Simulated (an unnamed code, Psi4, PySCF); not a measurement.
Dimer: HBr (SMILES Br) (first 2 atoms) with H4OSi (SMILES O[SiH3]); geometry from B3LYP-D3(BJ)/def2-TZVP.
(charge 0, multiplicity 1):
```xyz
8

Br    -0.60942    -1.15565    -0.02079
H     -0.15486    -0.42267     1.13544
O      0.41416     0.49282     2.69081
Si    -0.09076     0.12682     4.23552
H      1.09888     1.15489     2.56406
H      1.03796    -0.38051     5.04901
H     -1.12040    -0.91285     4.06365
H     -0.65776     1.32435     4.89702
```

Counterpoise-corrected where a basis set is named; no monomer relaxation.

Correlated levels freeze the cores. Filled d and f shells under p-block atoms count as core.

Programs: unnamed code (Gaussian basis) for Hartree–Fock, density functionals and correlated methods; Psi4 for SAPT; PySCF for the dispersion terms. Values without a source in brackets are computed.

```csv
level,interaction energy (kJ/mol)
HF/def2-SVPD,-9.5
r2SCAN/def2-TZVPPD,-19.1
r2SCAN-D3(BJ)/def2-TZVPPD,-20.8
BHLYP-D3(BJ)/def2-TZVPPD,-21.4
BHLYP-D4/def2-TZVPPD,-21.3
CAM-B3LYP/def2-TZVPPD,-17.3
MP2/def2-QZVPPD,-19.7
CCSD/def2-TZVPPD,…
SAPT0/aug-cc-pVDZ,…
```

Q: Some entries are withheld; supply them.

A: 
- CCSD/def2-TZVPPD, interaction energy (kJ/mol): -14.3
- SAPT0/aug-cc-pVDZ, interaction energy (kJ/mol): -23.1

The unnamed code is a quantum-chemistry and plane-wave program.
